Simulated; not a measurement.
The same ligand exchange along the group O, S, Se.

Program: an electronic-structure code. Geometries: PBE0-D4/def2-TZVP. ΔE: electronic, gas phase. CCSD(T)/CBS adds triple-zeta CCSD(T) − MP2 to the extrapolated MP2 energy (def2 sets, frozen cores). DFT in def2-TZVPP. For Se outer-core shells are correlated without core-valence functions, which leaves a few kJ/mol of doubt a bond. Scalar relativity is left out up to krypton. Each species was taken in one conformer, which may not be the lowest.

```csv
reaction,B2PLYP (kcal/mol),MP2/CBS(def2) (kcal/mol),CCSD(T)/CBS(def2) (kcal/mol)
`C[SiH2][SiH2]O` + `BN[SiH3]` → `BN([SiH3])[SiH2]C` + `O[SiH3]`,-13.0,-16.1,-13.9
`C[SiH2][SiH2]S` + `BN[SiH3]` → `BN([SiH3])[SiH2]C` + `[SiH3]S`,-10.6,-12.7,-11.1
`C[SiH2][SiH2][SeH]` + `BN[SiH3]` → `BN([SiH3])[SiH2]C` + `[SiH3][SeH]`,-10.1,-11.9,-10.4
```

Largest T1 diagnostic: 0.012, for `BN[SiH3]`.

Wall times of runs on species here: PBE0-D4/def2-TZVP vibrational analysis (7 runs), 22 s to 2.6 min each. They ran on 2 to 4 threads of various AMD EPYC and Arm Neoverse processors (where recorded), plus one NVIDIA H100 GPU for one of the runs. Some shared hosts and GPUs; development build.
